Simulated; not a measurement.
Reactions of `CO[Si]O`.

Gas-phase electronic energies from the program, PBE0-D4/def2-TZVP geometries. CCSD(T)/CBS adds triple-zeta CCSD(T) − MP2 to the extrapolated MP2 energy (def2 sets, frozen cores). This one scheme is used for every species. DFT in def2-TZVPP. For Ti outer-core shells are correlated without core-valence functions, which leaves a few kJ/mol of doubt a bond. Scalar relativity is left out up to krypton. Each species was taken in one conformer, which may not be the lowest.

```csv
reaction,MP2/CBS(def2) (eV),PBE-D4 (eV),ωB97X-V (eV)
`CO[Si]O` + HCl → `CO[Si]Cl` + H₂O,-0.06,-0.09,0.03
`CO[Si]O` + `[OH][Ti]([F])([SH])[Cl]` → `C[O][Ti]([F])([SH])[Cl]` + `O[Si]O`,-0.28,-0.23,-0.21
`CO[Si]O` + `O[SiH3]` → `O[Si]O[SiH3]` + CH₃OH,-0.10,-0.09,-0.11
`CO[Si]O` + H–F → `O[Si]F` + CH₃OH,-0.32,-0.37,-0.41
`CO[Si]O` + H–F → `CO[Si]F` + H₂O,-0.40,-0.42,-0.45
`CO[Si]O` → `O[SiH]` + `C=O`,2.97,2.79,2.86
`CO[Si]O` + H₂S → `O[Si]S` + CH₃OH,0.59,0.46,0.63
`CO[Si]O` + `N[Si](O)(F)F` → `N[Si]O` + `CO[Si](O)(F)F`,0.07,0.09,0.07
`CO[Si]O` + CH₃OH → `CO[Si]OC` + H₂O,0.07,0.09,0.12
`CO[Si]O` + NH₃ → `N[Si]O` + CH₃OH,0.52,0.49,0.51
```

Problem. Give the CCSD(T)/CBS values in the same order. (An estimate is asked.)

Solution. The calculation gave: -0.02, -0.26, -0.12, -0.35, -0.42, 2.83, 0.59, 0.06, 0.09, 0.51 eV.

Largest T1 diagnostic: 0.025, for `[OH][Ti]([F])([SH])[Cl]`, so its coupled-cluster energy is less sure.

Wall times of runs on species here (2 to 11 atoms): PBE0-D4/def2-TZVPP single point (22 runs), 0.15 to 7.5 s each on 2 to 4 threads, plus one NVIDIA H100 GPU for one of the runs; PBE0-D4/def2-TZVP vibrational analysis (20 runs), 0.8 s to 2.4 min each on 2 to 4 threads. They ran on AMD EPYC 7R13 or Arm Neoverse V2 (where recorded). Some hosts and some GPUs were shared with other jobs. The program was a development build.
